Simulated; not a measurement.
Reaction (formal exchange of groups at the Si–C bond): `FC1=C([SiH3])N1` + `N[SiH](N)F` → `N[SiH](N)[SiH3]` + `FC1=C(F)N1`

Calculated with an electronic-structure code (gas phase, PBE0-D4/def2-TZVP geometries, no zero-point term in ΔE). CCSD(T)/CBS is the MP2 limit (def2-TZVPP, def2-QZVPP) plus CCSD(T) − MP2 in def2-TZVPP, frozen cores. DFT in def2-TZVPP. B3LYP here is the variant with VWN-RPA as its local correlation; programs differ in this. HSE06 is defined as in plane-wave codes. One conformer a species, not always the lowest.

`FC1=C([SiH3])N1`:

```xyz
9

F    -0.816    2.671   -0.322
C    -0.130    1.587   -0.139
C    -0.111    0.309   -0.096
Si   -0.411   -1.465    0.181
N     1.178    1.342    0.227
H    -1.855   -1.717   -0.052
H     0.402   -2.265   -0.768
H    -0.035   -1.830    1.570
H     1.778    1.368   -0.603
```

`N[SiH](N)F`:

Cartesian coordinates in Å:
```
N -0.828 -0.221 -1.158
Si -0.070 0.521 0.169
N 0.901 -0.641 0.929
F 0.694 1.772 -0.479
H -1.171 0.324 -1.931
H -1.319 -1.093 -1.058
H -0.912 1.115 1.235
H 1.184 -0.540 1.889
H 1.522 -1.237 0.406
```

`N[SiH](N)[SiH3]`:

Cartesian coordinates in Å:
```
N -0.072 0.018 -1.916
Si 0.529 -0.153 -0.316
N 1.160 1.366 0.169
Si -1.056 -0.720 1.328
H -0.053 -0.767 -2.546
H -0.830 0.647 -2.123
H 1.507 -1.277 -0.443
H 1.238 1.609 1.143
H 1.853 1.836 -0.392
H -1.508 -2.129 1.153
H -2.257 0.158 1.232
H -0.511 -0.587 2.711
```

`FC1=C(F)N1`:

Z-matrix (Å, degrees):
```
C
C 1 1.262
F 1 1.291 2 157.1
N 1 1.494 2 65.0 3 158.5
F 2 1.291 1 157.1 3 -0.1
H 4 1.025 1 108.8 2 99.1
```

| level | ΔE (kcal/mol) | difference from CCSD(T)/CBS |
| --- | --- | --- |
| LDA (SPW92) | 71.8 | -11.0 |
| PBE-D4 | 72.4 | -10.4 |
| revPBE-D4 | 72.6 | -10.2 |
| BLYP-D4 | 78.1 | -4.7 |
| r2SCAN-D4 | 80.6 | -2.2 |
| B97M-V | 80.6 | -2.2 |
| PBE0-D4 | 75.1 | -7.7 |
| B3LYP-D4 | 80.0 | -2.8 |
| r2SCANh-D4 | 80.8 | -2.0 |
| r2SCAN0-D4 | 81.1 | -1.7 |
| HSE06-D4 | 75.1 | -7.7 |
| BHLYP-D4 | 83.2 | 0.4 |
| CAM-B3LYP-D4 | 80.9 | -1.9 |
| ωB97X-V | 77.8 | -5.0 |
| B2PLYP | 83.3 | 0.5 |
| PBE-QIDH | 80.8 | -2.0 |
| revPBE | 72.6 | -10.2 |
| BLYP | 78.7 | -4.1 |
| r2SCAN | 80.7 | -2.1 |
| PBE0 | 75.5 | -7.3 |
| B3LYP | 80.6 | -2.2 |
| r2SCANh | 80.9 | -1.9 |
| r2SCAN0 | 81.2 | -1.6 |
| HSE06 | 75.5 | -7.3 |
| BHLYP | 83.9 | 1.1 |
| CAM-B3LYP | 81.3 | -1.5 |
| LC-ωPBE | 75.8 | -7.0 |
| RPA@PBE/def2-TZVPP | 79.5 | -3.3 |
| HF/def2-SVP | 80.9 | -1.9 |
| CCSD/def2-SVP | 75.8 | -7.0 |
| CCSD(T)/def2-SVP | 75.2 | -7.6 |
| HF/def2-TZVPP | 86.7 | 3.9 |
| MP2/def2-TZVPP | 86.1 | 3.3 |
| CCSD/def2-TZVPP | 82.1 | -0.7 |
| CCSD(T)/def2-TZVPP | 81.6 | -1.2 |
| HF/def2-QZVPP | 87.2 | 4.4 |
| MP2/def2-QZVPP | 87.0 | 4.2 |
| SCS-MP2/def2-QZVPP | 86.0 | 3.2 |
| HF/CBS(def2) | 87.2 | 4.4 |
| CCSD/CBS(def2) | 83.3 | 0.5 |
| CCSD(T)/CBS | 82.8 | 0 |

Largest T1 diagnostic among the species: 0.014.

From BLYP to BHLYP (50 % exact exchange), in def2-TZVPP and without D4, ΔE moves by +5.3 kcal/mol. At CCSD(T), def2-SVP lies −7.6 kcal/mol from the extrapolated value and def2-TZVPP −1.2 kcal/mol. Leaving LDA and LC-ωPBE aside and taking each functional with its dispersion term where it has one, the values spread over 10.9 kcal/mol, from PBE-D4 to B2PLYP. LDA lies −0.9 kcal/mol from PBE without D4.

CCSD(T)/CBS has its own doubt, a few kJ/mol and more with outer-core shells, so smaller differences from it don't rank the levels.

Wall-clock times of runs on species here (6 to 12 atoms): revPBE-D4/def2-TZVPP single point (4 runs), 2.2 to 2.8 s each; PBE0-D4/def2-TZVPP single point (4 runs), 3.2 to 5.5 s each; CAM-B3LYP-D4/def2-TZVPP single point (4 runs), 3.3 to 5.5 s each; r2SCANh-D4/def2-TZVPP single point (4 runs), 5.5 to 6.5 s each; B97M-V/def2-TZVPP single point (4 runs), 9.5 to 12 s each; PBE0-D4/def2-TZVP vibrational analysis (4 runs), 1.8 to 3 min each. They ran on 2 to 4 threads of Arm Neoverse N1 or Arm Neoverse V1 (where recorded). Some hosts were shared, and the program was a development build.
